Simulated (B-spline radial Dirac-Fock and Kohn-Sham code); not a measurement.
**Ra 4p3/2: cross section and angular parameters**

System: the Ra atom, [Rn] 7s2; threshold 879.0 eV (tabulated edge). These are calculated numbers from a radial finite-basis atomic code; the model is Dirac-Hartree-Slater photoionisation with a Latter tail; cross sections with all multipoles, angular parameters from the dipole term and its interference with E2.

The run's input, task.json:

```json
{"items": [{
  "Z": 88,
  "q": 0,
  "cfg": [[1, 0, 2], [2, 0, 2], [2, 1, 6], [3, 0, 2], [3, 1, 6], [3, 2, 10], [4, 0, 2], [4, 1, 6], [4, 2, 10], [4, 3, 14], [5, 0, 2], [5, 1, 6], [5, 2, 10], [6, 0, 2], [6, 1, 6], [7, 0, 2]],
  "A": 226,
  "rrms": 5.7211,
  "do": "xps",
  "hv": [54.9, 88.0, 100, 107.0, 134.0, 141.0, 200, 300, 370.0, 400, 561.0, 714.0, 744.0, 800, 954.0, 1290.0, 1830.0, 1900.0, 2000, 2070.0, 2120.0, 2340.0, 2880.0, 3990.0, 5414.7, 8220.0, 10700.0, 11600.0, 12000, 12400.0],
  "edges": {"K": 103922.0, "L1": 19237.0, "L2": 18484.0, "L3": 15444.0, "M1": 4822.0, "M2": 4490.0, "M3": 3792.0, "M4": 3248.0, "M5": 3105.0, "N1": 1208.0, "N2": 1058.0, "N3": 879.0, "N4": 636.0, "N5": 603.0, "N6": 299.0, "N7": 299.0, "O1": 254.0, "O2": 200.0, "O3": 153.0, "O4": 68.0, "O5": 68.0}
}]}
```

Launch: `python xray2_run.py task.json out`

For linearly polarised light dσ/dΩ = σ/(4π) [1 + β P₂(cos θ) + (δ + γ cos²θ) sin θ cos φ], with θ from the polarisation vector and φ the angle between the beam and the projection of the electron momentum on the plane normal to the polarisation.

```tsv
hν (eV)	σ (kb)	β	γ	δ
954	164	-0.214	-0.280	0.172
1290	119	0.795	0.304	0.081
1830	75.4	1.250	0.370	0.022
1900	71.4	1.283	0.357	0.018
2000	66.3	1.325	0.336	0.014
2070	62.9	1.351	0.319	0.011
2120	60.7	1.368	0.307	0.010
2340	52.0	1.433	0.252	0.005
2880	37.0	1.541	0.127	0.000
3990	20.9	1.656	-0.024	0.002
5414.7	11.6	1.719	-0.047	0.009
8220	4.84	1.759	0.166	0.020
10700	2.68	1.760	0.452	0.027
11600	2.22	1.757	0.561	0.029
12000	?	?	?	?
12400	1.90	1.753	0.658	0.031
```

Problem. Give the values at 12000 eV.

Solution. σ = 2.05 kb, β = 1.755, γ = 0.610, δ = 0.030.
